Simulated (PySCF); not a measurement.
**Pt(C2H4)2 at several levels of theory**

Computed with PySCF 2.14.0 (density fitting, no spin-orbit coupling) at the geometry relaxed with BP86:

```xyz
13
Pt(C2H4)2 (singlet)
Pt    0.0000    0.0000    0.0000
C     0.4988    0.4988    2.0258
C    -0.4988   -0.4988    2.0258
H     0.2397    1.5577    2.2023
H     1.5577    0.2397    2.2023
H    -1.5577   -0.2397    2.2023
H    -0.2397   -1.5577    2.2023
C     0.4988   -0.4988   -2.0258
C    -0.4988    0.4988   -2.0258
H     0.2397   -1.5577   -2.2023
H     1.5577   -0.2397   -2.2023
H    -1.5577    0.2397   -2.2023
H    -0.2397    1.5577   -2.2023
```

```
 level                                              basis    state  HOMO (eV)  gap (eV)  charge on Pt1 (e)  dipole about the centre of mass (D)  largest force component (eV/Å)
  BP86     Pt def2-SVP with ECP60, C def2-SVP, H def2-SVP  singlet      -5.07      3.56              -0.29                                 0.00                            0.00
   PBE                                           the same  singlet      -4.97      3.55              -0.30                                 0.00                            0.05
revPBE                                           the same  singlet      -4.91      3.58              -0.30                                 0.00                            0.10
r2SCAN                                           the same  singlet      -5.21      3.95              -0.23                                 0.00                            0.25
 wB97X                                           the same  singlet      -8.49      9.86              -0.19                                 0.00                            0.30
  BP86  Pt def2-TZVP with ECP60, C def2-TZVP, H def2-TZVP  singlet      -5.12      3.50               0.08                                 0.00                            0.35
```

Charges are Mulliken's, which hang on the basis. The relaxation used the grid (50, 194), these runs (75, 302) or, all-electron (x2c bases, spin-free X2C Hamiltonian), (99, 590).

What does BP86 with Pt x2c-SVPall, C x2c-SVPall, H x2c-SVPall give here?

state singlet, HOMO (eV) -5.14, gap (eV) 3.57, charge on Pt1 (e) -0.30, dipole about the centre of mass (D) 0.00, largest force component (eV/Å) 0.07. Time: 93 s on 2 threads of Intel(R) Xeon(R) Platinum 8375C CPU @ 2.90GHz (Ice Lake), with other jobs on the host, from free ions and atoms.

In the first row's basis the gap widens with exact exchange: 3.5 to 4.0 eV for PBE, BP86, revPBE, r2SCAN (none); 9.9 eV for wB97X (rising or full at long range).
